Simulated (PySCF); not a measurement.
Si2GeH7ClO2

Si2GeH7ClO2 is a small molecule, neutral, singlet. The structure, one conformer, was relaxed in the gas phase by PBE0-D3(BJ)/def2-SVP. No frequency run checks that it is a minimum.

SMILES: [OH][Ge]([SiH3])([Cl])[O][SiH3]

```
atom   x (Å)   y (Å)   z (Å)
 Ge1  -0.709  -0.419  -0.192
 Si2  -1.775   1.676  -0.504
  O3   0.706  -0.360   0.860
 Si4   2.354  -0.480   0.630
  O5  -1.836  -1.583   0.497
 Cl6   0.052  -1.187  -2.082
  H7  -0.763   2.605  -1.081
  H8  -2.912   1.483  -1.447
  H9  -2.255   2.176   0.815
 H10   2.801   0.388  -0.501
 H11   3.006  -0.024   1.890
 H12   2.751  -1.892   0.350
 H13  -1.409  -2.404   0.770
```

Shieldings: GIAO PBE0/pcSseg-1. Shifts are against computed references at the same level: H TMS (σ 31.27 ppm), Si TMS (σ 352.0 ppm). Core levels by delta-SCF with SCAN, pcX-2 on the ionised atom and pcseg-1 elsewhere, spin-free X2C (2p3/2 is the spin-free 2p value less a third of a first-order spin-orbit splitting); from the vacuum level, for chosen atoms.

Problem. Give the shieldings and core levels atom by atom.

Solution. 
```json
{"atoms": "Ge1", "bonded to": "1 Cl + 2 O + 1 Si", "σ (ppm)": "1264.6", "δ (ppm)": "-", "core level (eV)": "-"}
{"atoms": "Si2", "bonded to": "1 Ge + 3 H", "σ (ppm)": "448.5", "δ (ppm)": "-96.5", "core level (eV)": "2p3/2 107.34"}
{"atoms": "O3", "bonded to": "1 Ge + 1 Si", "σ (ppm)": "261.0", "δ (ppm)": "-", "core level (eV)": "1s 537.56"}
{"atoms": "Si4", "bonded to": "1 O + 3 H", "σ (ppm)": "387.2", "δ (ppm)": "-35.2", "core level (eV)": "2p3/2 107.42"}
{"atoms": "O5", "bonded to": "1 Ge + 1 H", "σ (ppm)": "244.9", "δ (ppm)": "-", "core level (eV)": "1s 538.31"}
{"atoms": "Cl6", "bonded to": "1 Ge", "σ (ppm)": "819.8", "δ (ppm)": "-", "core level (eV)": "2p3/2 205.38"}
{"atoms": "H7 H8 H9", "bonded to": "1 Si", "σ (ppm)": "27.46", "δ (ppm)": "3.81", "core level (eV)": "-"}
{"atoms": "H10 H11 H12", "bonded to": "1 Si", "σ (ppm)": "26.29", "δ (ppm)": "4.98", "core level (eV)": "-"}
{"atoms": "H13", "bonded to": "1 O", "σ (ppm)": "29.21", "δ (ppm)": "2.06", "core level (eV)": "-"}
```

Values are those of this one static structure, with the three H of a rotating XH3 group averaged; atoms that internal rotation interchanges would show their mean in an NMR spectrum.

Problem. By CAM-B3LYP/def2-SVPD (TDDFT singlets, Tamm-Dancoff triplets, ionisation by delta-SCF), where does absorption start, and what does vertical ionisation take?

Solution. The lowest singlet lies at 7.08 eV (f 0.186), the lowest triplet at 6.26 eV; vertical ionisation takes 10.54 eV.

Shieldings and excitations lack spin-orbit coupling, which matters at and next to atoms heavier than Zn.

Timing: 3 timed runs behind this (inputs of 13 atoms) took 35 s to 5.4 min of wall time each, on one thread of Arm Neoverse V2. Of these: PBE0/pcSseg-1 NMR shielding, 35 s; TDDFT CAM-B3LYP/def2-SVPD, 5.4 min. Each time covers all that its run computed. The hosts were shared with other jobs.
